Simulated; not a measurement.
Final energies of RhN in kcal/mol relative to the state "triplet", each level at its own relaxed geometry (unnamed code in def2-TZVP with def2 ECPs; open shells unrestricted; singlets unrestricted at PBE, unrestricted at r2SCAN, unrestricted at B3LYP (VWN5), unrestricted at PBE0). A few starts can't show that the lowest structure is among them.

A dagger marks a broken-symmetry M_S = 0 solution, which mixes the singlet with higher spin states; where it is the zero, the whole column rests on it.

The multiplicity alone is fixed; the levels may sit in different spatial states of the open shells. CCSD(T) was run as well and is left out as doubtful (T1 = 0.084).

The structure taken as zero, at PBE0/def2-TZVP with def2 ECPs:

```xyz
2

Rh     0.0048    -0.0053    -0.8076
N     -0.0048     0.0053     0.8076
```
Charge 0, spin multiplicity 3.

```
state             ends at PBE0 as   PBE  r2SCAN  B3LYP (VWN5)  PBE0
-------  ------------------------  ----  ------  ------------  ----
quintet  bonds of the start (C∞v)  18.6     9.0          11.0   8.8
singlet  bonds of the start (C∞v)  1.0†    1.8†          3.3†  3.9†
triplet  bonds of the start (C∞v)   0.0     0.0           0.0   0.0
septet   bonds of the start (C∞v)  95.4    74.6          75.3  71.3
```

Spin–orbit coupling is left out, which matters for heavy atoms.
singlet at PBE0: With <S²> = 1.01, this M_S = 0 solution mixes singlet and triplet and is not a pure singlet.
